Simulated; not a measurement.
Values are calculated unless marked as measured or tabulated.
How relativity changes the ionisation of the fermium ion Fm3+ ([Rn] 5f11) to Fm4+ ([Rn] 5f10). Spin-unpolarised spherical Kohn-Sham, PBE, point nucleus unless stated (finite: rms radius 5.8852 fm), a radial shooting solver on a logarithmic mesh with Libxc functionals. A level marked "c x" has the speed of light scaled by that factor and shares open shells by 2j + 1; other Dirac levels either fill j = l - 1/2 first or share by 2j + 1.

non-rel.: E(Fm3+) (hartree) -31285.8079; E(Fm4+) (hartree) -31283.8946; IE (eV) 52.062; HOMO 5f; <r> HOMO (bohr) 0.9880
scalar-rel.: E(Fm3+) (hartree) -34731.9413; E(Fm4+) (hartree) -34730.3566; IE (eV) 43.123; HOMO 5f; <r> HOMO (bohr) 1.061
scalar-rel., finite nucleus: E(Fm3+) (hartree) -34691.0264; E(Fm4+) (hartree) -34689.4409; IE (eV) 43.144; HOMO 5f; <r> HOMO (bohr) 1.060
Dirac, 2j+1 shares: E(Fm3+) (hartree) -34921.4920; E(Fm4+) (hartree) -34919.9239; IE (eV) 42.670; HOMO 5f7/2; <r> HOMO (bohr) 1.080
Dirac, low j first: E(Fm3+) (hartree) -34921.5903; E(Fm4+) (hartree) -34920.0624; IE (eV) 41.576; HOMO 5f7/2; <r> HOMO (bohr) 1.082
Dirac, 2j+1 shares, finite nucleus: E(Fm3+) (hartree) -34879.4583; E(Fm4+) (hartree) -34877.8892; IE (eV) 42.696; HOMO 5f7/2; <r> HOMO (bohr) 1.080
Dirac, c x 3: E(Fm3+) (hartree) -31588.6219; E(Fm4+) (hartree) -31586.7467; IE (eV) 51.028; HOMO 5f7/2; <r> HOMO (bohr) 0.9960
Dirac, c x 100: E(Fm3+) (hartree) -31286.0730; E(Fm4+) (hartree) -31284.1598; IE (eV) 52.061; HOMO 5f7/2; <r> HOMO (bohr) 0.9880

NIST Atomic Spectra Database: 39.3 eV (semi-empirical). The relativistic part of the total energy of Fm3+ is -3594 hartree (Dirac, 2j+1 shares, finite nucleus), 11 % of the non-relativistic value. Spin polarisation and multiplet splitting of open shells are left out at every level.

Beside tabulated values, note that relativity, absent from the non-relativistic runs, is large for the heavy elements, and spin-unpolarised runs miss the spin-polarisation part of the exchange energy of open shells, and scalar-relativistic runs lack spin-orbit coupling.

Time and hardware: 16 timed runs behind this needed 0.2 to 0.33 s of wall time each (median 0.3 s), on one thread of Intel Xeon Platinum 8259CL. The hosts were shared with other jobs, which can slow a run.
